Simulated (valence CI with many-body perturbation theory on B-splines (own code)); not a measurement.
# Fm95+: electric-dipole lines

Computed by configuration interaction combined with many-body perturbation theory (CI+MBPT): three valence electrons over a frozen Dirac-Fock core [He], radial functions for each j: 11 s, 11 p, 10 d, 8 f, 5 g, 2 h, with the one-electron correlation potential Σ1, the two-electron term Σ2, the three-electron term Σ3, Breit, model QED; selected CI, second order for the rest, scaled by the run's own slope (own B-spline code, finite nucleus).

The last digits are not significant, and no measured levels were compared; by estimate large intervals hold to a few tenths of a per cent, small ones and those within an open d or f shell to about a per cent.

Lines 101 to 150 of 560 in falling wavelength, among levels below 35191 eV, chosen from the strongest by gf and those to the six lowest levels. Wavelengths and rates use the calculated energies. Electric multipoles are in the length gauge, E1 and E2 with the static RPA response of the core. Weak lines are less certain than strong ones. Lines between different terms over intervals too small for the method are left out, as are lines whose strength nearly cancels. The highest levels of a list are the least certain.

Levels are named by their leading jj configuration (3d3/2^4 stands for four electrons in 3d with j = 3/2), which in mixed levels can hold well under half, so a name can repeat and another be missing. Letters in brackets count levels of one name in rising energy.

```csv
λ vac (nm),Upper,Lower,A (s⁻¹),S (a.u.) with core polarisation,S without
0.6430,(2s 2p3/2 3d3/2) J=1/2 [a],(2s 2p3/2 3p1/2) J=3/2 [a],2.48e+13,6.51e-03,6.51e-03
0.6424,(2p1/2 2p3/2 3d3/2) J=3/2 [a],(2p1/2 2p3/2 3p1/2) J=3/2 [a],9.21e+12,4.82e-03,4.82e-03
0.6423,(2s 2p1/2 3d3/2) J=5/2,(2s 2p1/2 3p1/2) J=3/2,2.41e+13,1.89e-02,1.89e-02
0.6415,(2s 2p3/2 3d3/2) J=1/2 [b],(2s 2p3/2 3p1/2) J=1/2,2.10e+13,5.47e-03,5.47e-03
0.6410,(2p1/2 2p3/2 3d3/2) J=3/2 [a],(2p1/2 2p3/2 3p1/2) J=1/2,1.32e+13,6.87e-03,6.88e-03
0.6409,(2p1/2 2p3/2 3p3/2) J=1/2 [a],(2p1/2 2p3/2 3s) J=1/2,2.15e+13,5.60e-03,5.60e-03
0.6408,(2s 2p1/2 3p3/2) J=3/2 [b],(2s 2p1/2 3s) J=1/2 [b],1.85e+13,9.60e-03,9.61e-03
0.6404,(2s 2p3/2 3p3/2) J=3/2 [a],(2s 2p3/2 3s) J=3/2 [a],2.76e+13,1.43e-02,1.43e-02
0.6399,(2p1/2 2p3/2 3p3/2) J=3/2 [a],(2p1/2 2p3/2 3s) J=1/2,7.77e+12,4.02e-03,4.02e-03
0.6395,(2p1/2 2p3/2 3d3/2) J=7/2,(2p1/2 2p3/2 3p1/2) J=5/2,2.08e+13,2.15e-02,2.15e-02
0.6394,(2s 2p1/2 3p3/2) J=1/2,(2s 2p1/2 3s) J=1/2 [b],2.81e+13,7.24e-03,7.24e-03
0.6389,(2p1/2 2p3/2 3p3/2) J=7/2,(2p1/2 2p3/2 3s) J=5/2,3.38e+13,3.48e-02,3.48e-02
0.6373,(2p1/2 2p3/2 3p3/2) J=5/2 [a],(2p1/2 2p3/2 3s) J=3/2 [a],3.47e+13,2.66e-02,2.66e-02
0.6370,(2p1/2 2p3/2 3d3/2) J=1/2 [a],(2p1/2 2p3/2 3p1/2) J=1/2,2.23e+13,5.68e-03,5.68e-03
0.6365,(2s 2p3/2 3p3/2) J=5/2 [b],(2s 2p3/2 3s) J=3/2 [b],3.23e+13,2.46e-02,2.46e-02
0.6355,(2s 2p1/2 3d3/2) J=3/2 [b],(2s 2p1/2 3p1/2) J=3/2,1.06e+13,5.39e-03,5.39e-03
0.6344,(2p1/2^2 3p3/2) J=3/2,(2p1/2^2 3s) J=1/2,2.81e+13,1.42e-02,1.42e-02
0.6331,(2p1/2 2p3/2 3d3/2) J=5/2 [b],(2p1/2 2p3/2 3p1/2) J=5/2,5.88e+12,4.42e-03,4.42e-03
0.6314,(2s 2p3/2 3p3/2) J=7/2,(2s 2p3/2 3s) J=5/2,3.68e+13,3.65e-02,3.65e-02
0.6312,(2s 2p3/2 3p3/2) J=5/2 [a],(2s 2p3/2 3s) J=3/2 [a],1.53e+13,1.14e-02,1.14e-02
0.6294,(2p1/2 2p3/2 3p3/2) J=3/2 [b],(2p1/2 2p3/2 3s) J=3/2 [b],8.88e+12,4.37e-03,4.37e-03
0.6288,(2p1/2 2p3/2 3p3/2) J=5/2 [b],(2p1/2 2p3/2 3s) J=3/2 [b],1.49e+13,1.10e-02,1.10e-02
0.6284,(2s 2p3/2 3p3/2) J=1/2 [a],(2s 2p3/2 3s) J=3/2 [a],3.08e+13,7.54e-03,7.55e-03
0.6270,(2s 2p3/2 3p3/2) J=3/2 [b],(2s 2p3/2 3s) J=3/2 [b],1.69e+13,8.23e-03,8.23e-03
0.6260,(2s 2p1/2 3p3/2) J=3/2 [a],(2s 2p1/2 3s) J=1/2 [a],3.45e+13,1.67e-02,1.67e-02
0.6258,(2p1/2 2p3/2 3p3/2) J=3/2 [b],(2p1/2 2p3/2 3s) J=1/2,1.19e+13,5.77e-03,5.77e-03
0.6256,(2s 2p3/2 3p3/2) J=3/2 [a],(2s 2p3/2 3s) J=5/2,7.62e+12,3.68e-03,3.68e-03
0.6256,(2s^2 3p3/2) J=3/2,(2s^2 3s) J=1/2,3.78e+13,1.83e-02,1.83e-02
0.6253,(2s 2p1/2 3p3/2) J=5/2,(2s 2p1/2 3s) J=3/2,3.75e+13,2.72e-02,2.72e-02
0.6247,(2p1/2 2p3/2 3p3/2) J=5/2 [b],(2p1/2 2p3/2 3s) J=5/2,1.56e+13,1.13e-02,1.13e-02
0.6222,(2s 2p1/2 3p3/2) J=3/2 [b],(2s 2p1/2 3s) J=3/2,1.73e+13,8.23e-03,8.23e-03
0.6221,(2s 2p3/2 3p3/2) J=3/2 [b],(2s 2p3/2 3s) J=1/2,2.13e+13,1.01e-02,1.01e-02
0.6208,(2p1/2 2p3/2 3p3/2) J=3/2 [b],(2p1/2 2p3/2 3s) J=3/2 [a],1.35e+13,6.38e-03,6.38e-03
0.6199,(2s 2p1/2 3d5/2) J=3/2,(2p1/2^2 3s) J=1/2,8.60e+12,4.05e-03,4.05e-03
0.6197,(2s 2p3/2 3p3/2) J=1/2 [b],(2s 2p3/2 3s) J=1/2,3.10e+13,7.28e-03,7.28e-03
0.6168,(2s 2p3/2 3p3/2) J=5/2 [a],(2s 2p3/2 3s) J=5/2,2.10e+13,1.46e-02,1.46e-02
0.6157,(2p1/2 2p3/2 3p3/2) J=1/2 [b],(2p1/2 2p3/2 3s) J=3/2 [b],2.71e+13,6.24e-03,6.24e-03
0.4827,(2p1/2^2 5p1/2) J=1/2,(2p1/2^2 4d3/2) J=3/2,5.30e+13,5.89e-03,5.89e-03
0.4826,(2s 2p1/2 5s) J=3/2,(2s 2p1/2 4p3/2) J=3/2 [b],2.24e+13,4.96e-03,4.96e-03
0.4825,(2s 2p1/2 5p1/2) J=1/2 [a],(2s 2p1/2 4d3/2) J=3/2 [a],5.27e+13,5.85e-03,5.85e-03
0.4824,(2s 2p1/2 5p1/2) J=3/2,(2s 2p1/2 4d3/2) J=5/2,3.99e+13,8.85e-03,8.85e-03
0.4824,(2s 2p1/2 5s) J=3/2,(2s 2p1/2 4p3/2) J=5/2,7.57e+13,1.68e-02,1.68e-02
0.4824,(2s^2 5p1/2) J=1/2,(2s^2 4d3/2) J=3/2,5.36e+13,5.94e-03,5.94e-03
0.4823,(2p1/2^2 5s) J=1/2,(2p1/2^2 4p3/2) J=3/2,1.00e+14,1.11e-02,1.11e-02
0.4821,(2s 2p1/2 5s) J=1/2 [a],(2s 2p1/2 4p3/2) J=3/2 [a],1.02e+14,1.12e-02,1.12e-02
0.4820,(2s 2p1/2 5p1/2) J=1/2 [b],(2s 2p1/2 4d3/2) J=3/2 [b],2.94e+13,3.25e-03,3.25e-03
0.4817,(2s^2 5s) J=1/2,(2s^2 4p3/2) J=3/2,1.02e+14,1.13e-02,1.13e-02
0.4817,(2s 2p1/2 5s) J=1/2 [b],(2s 2p1/2 4p3/2) J=1/2,4.47e+13,4.93e-03,4.93e-03
0.4814,(2s 2p1/2 5s) J=1/2 [b],(2s 2p1/2 4p3/2) J=3/2 [b],5.69e+13,6.27e-03,6.27e-03
0.4477,(2s 2p1/2 5p3/2) J=3/2 [b],(2s 2p1/2 4d5/2) J=5/2 [b],1.95e+13,3.45e-03,3.45e-03
```

Timing: the run behind this took 73 s on one thread of Arm Neoverse V2. The host was shared with other jobs, which can slow a run.
